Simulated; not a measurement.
`F[SiH](Cl)I`. Charge 0, multiplicity 1. I takes the def2 core potential.

(1) List the harmonic frequencies (cm⁻¹, unscaled) at PBE0-D4/def2-TZVP. (An estimate is asked.)

(2) Is this a minimum?

(3) Give the ideal-gas thermochemistry at 298.15 K and 1 bar (rigid rotor, harmonic oscillator; point group C1, symmetry number 1).

(4) Rotational constants (cm⁻¹)?

Answers

(1) The program gave: 133, 196, 270, 386, 575, 786, 807, 919, 2294.

(2) Yes, all 9 modes are real.

(3) Zero-point energy 38.1 kJ/mol; H(298) − E = 54.3 kJ/mol; entropy 332.3 J/(mol·K), of which translation 175.6, rotation 120.2, vibration 36.5; G(298) − E = -44.8 kJ/mol.

(4) 0.144, 0.03619, 0.03021.

Wall-clock times of runs on this molecule (5 atoms): PBE0-D4/def2-TZVP relaxation, 31 s; PBE0-D4/def2-TZVP vibrational analysis, 96 s. They ran on 2 threads (processor not recorded). The program was a development build.
